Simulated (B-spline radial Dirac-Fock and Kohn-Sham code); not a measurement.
**Ionisation of each subshell: Ho³⁺**

System: Ho³⁺ in the configuration [Xe] 4f10, inside a Watson sphere of charge -3 and radius 2.4 Å (a model of the Madelung potential; inside it an electron's potential energy is raised by 18.0 eV); nuclear rms radius 5.2022 fm (A = 165).

Calculated with a B-spline atomic structure program, using multi-electron Dirac-Fock with separately optimised hole states, Breit and Lamb-shift corrections added in first order. The model has no electron correlation. Energies are counted from the vacuum level.

All terms are in eV, carry their sign (relaxation lowers the binding energy) and add up to the binding energy; ⟨r⟩ is the mean radius of the orbital in the initial state.

```tsv
subshell	−ε (Koopmans)	relaxation	Gaunt	retardation	QED	binding energy	⟨r⟩ (bohr)
K	55966.1	-80.61	-181.11	15.99	-85.77	55634.6	0.021
L1	9497.3	-46.88	-18.91	1.28	-11.94	9420.9	0.087
L2	9018.1	-51.01	-32.86	3.60	0.32	8938.1	0.073
L3	8159.0	-48.65	-23.03	4.67	-0.96	8091.1	0.080
M1	2187.4	-25.46	-3.22	0.18	-2.69	2156.2	0.229
M2	1977.9	-26.28	-5.83	0.57	0.02	1946.4	0.219
M3	1795.2	-25.12	-3.85	0.83	-0.23	1766.8	0.232
M4	1441.0	-27.39	-2.34	0.19	0.22	1411.7	0.205
M5	1401.5	-26.95	-1.51	0.20	0.11	1373.4	0.209
N1	470.5	-10.01	-0.64	0.04	-0.63	459.3	0.519
N2	385.7	-9.72	-1.16	0.12	0.01	375.0	0.529
N3	344.3	-8.90	-0.70	0.17	-0.04	334.8	0.558
N4	203.6	-8.28	-0.28	0.02	0.05	195.2	0.590
N5	196.0	-8.00	-0.12	0.03	0.03	187.9	0.601
N6,7	28.61	-5.80	0.14	-0.03	0.03	22.96	0.769
O1	73.54	-1.21	-0.09	0.00	-0.10	72.15	1.274
O2	47.14	-1.02	-0.14	0.01	0.01	46.01	1.407
O3	41.33	-0.84	-0.07	0.02	0.00	40.44	1.496
```

For the deepest level, K (1s), the Breit terms make up -0.297 % of the binding energy, QED -0.154 % and orbital relaxation -0.145 %.

Spin-orbit splittings: 2p 847.1 eV, 3p 179.6 eV, 3d 38.28 eV, 4p 40.17 eV, 4d 7.26 eV, 5p 5.57 eV.
